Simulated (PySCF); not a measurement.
The aim was a calculation of C3H9BrSiZn, singlet, at a GFN2-xTB geometry (such geometries of metal compounds can be far from the true shape) with CASSCF(4,6)/STO-3G in PySCF.

PySCF was given this input:
```python
from pyscf import gto, scf, mcscf
import numpy

mol = gto.M(
    atom='''
Zn    0.564913    0.481580   -0.345429
Br    0.584446    1.706566    1.705580
Si   -0.661079   -1.440060   -1.092643
C    -2.491150   -1.154517   -0.610170
C    -0.008053   -2.982068   -0.167063
C    -0.551812   -1.753234   -2.971834
H    -3.086658   -2.042335   -0.802528
H    -2.594903   -0.914741    0.444889
H    -2.930556   -0.337286   -1.175609
H    -0.013425   -2.837708    0.910028
H     1.009494   -3.223157   -0.461203
H    -0.625019   -3.849669   -0.382853
H     0.469310   -1.941366   -3.287935
H    -0.924987   -0.909345   -3.543561
H    -1.145067   -2.621829   -3.242249
''',
    basis='sto-3g',
    charge=0,
    spin=0,
    verbose=3,
)

mf = scf.RHF(mol)
mf.kernel()
mc = mcscf.CASSCF(mf, 6, 4)
mc.fix_spin_(ss=0.0)
mc.max_cycle_macro = 1
mc.kernel()
occ = numpy.linalg.eigvalsh(mc.fcisolver.make_rdm1(mc.ci, mc.ncas, mc.nelecas))[::-1]
ss = mc.fcisolver.spin_square(mc.ci, mc.ncas, mc.nelecas)[0]
print('natural occupations', occ.round(4), ' <S^2>', round(ss, 4))
```

The log (banner, timings and long lists left out):

```
converged SCF energy = -4705.11714868236
CASSCF energy = -4705.18433129156
CASCI E = -4705.18433129156  E(CI) = -3.52437808488503  S^2 = 0.0000000
natural occupations [1.9975e+00 1.4480e+00 5.4700e-01 5.5000e-03 1.3000e-03 6.0000e-04]  <S^2> 0.0
```

What went wrong, and how is it mended?

max_cycle_macro is too small. The CASSCF stops unconverged after one macro iteration, at -4705.18433 Eh. The lines shown give no warning of it ("converged" refers to the RHF step), so check `mc.converged`. Mend: leave the default.
```diff
 mc.fix_spin_(ss=0.0)
-mc.max_cycle_macro = 1
 mc.kernel()
```
The mended run converges to -4705.30640 Eh, but with natural occupations of 1.18, 1.00, 1.00 and 0.82 (the other two near zero). That is a singlet with four open shells, not the closed shell expected of a Zn(II) compound, so the minimal basis and the active orbitals need checking before this energy is used.
